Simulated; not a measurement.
Question: Cn, configuration [Rn] 5f14 6d10 7s2 (a chosen configuration; the ground configuration is not known). Calculated with a radial shooting solver on a logarithmic mesh with Libxc functionals: Dirac Kohn-Sham, PBE, spin-unpolarised, spherical densities, point nucleus. Some entries of the table are withheld. Estimate them.

orbital  occ.  eigenvalue (Ry)  r(max) (bohr)
1s1/2       2        -14182.51       0.005187
2s1/2       2        -2882.140        0.03435
2p1/2       2        -2789.986        0.02249
2p3/2       4        -1988.246        0.03458
3s1/2       2        -770.8331        0.09920
3p1/2       2        -730.3645        0.09052
3p3/2       4        -536.4435         0.1139
3d3/2       4        -480.3058        0.08612
3d5/2       6        -447.4272        0.09180
4s1/2       2        -219.5890         0.2200
4p1/2       2        -200.6649         0.2150
4p3/2       4        -145.4556         0.2578
4d3/2       4              (1)         0.2438
4d5/2       6              (2)         0.2547
4f5/2       6        -73.53601         0.2082
4f7/2       8        -70.93595         0.2129
5s1/2       2        -56.58792         0.4388
5p1/2       2        -48.32806         0.4440
5p3/2       4        -32.55756         0.5246
5d3/2       4        -21.14453         0.5423
5d5/2       6        -18.93080         0.5648
6s1/2       2        -10.00734         0.8708
6p1/2       2         -7.09170         0.9175
5f5/2       6         -5.50390            (3)
5f7/2       8         -5.04045            (4)
6p3/2       4         -3.84755          1.115
6d3/2       4         -0.74047          1.348
7s1/2       2         -0.69836          2.062
6d5/2       6         -0.50795          1.437
7p1/2       0         -0.19858          2.550

Answer: 
(1) 4d3/2 eigenvalue (Ry): -118.1784
(2) 4d5/2 eigenvalue (Ry): -109.3331
(3) 5f5/2 r(max) (bohr): 0.6084
(4) 5f7/2 r(max) (bohr): 0.6209

The run behind this took 0.33 s (wall time) on one thread (processor not recorded).
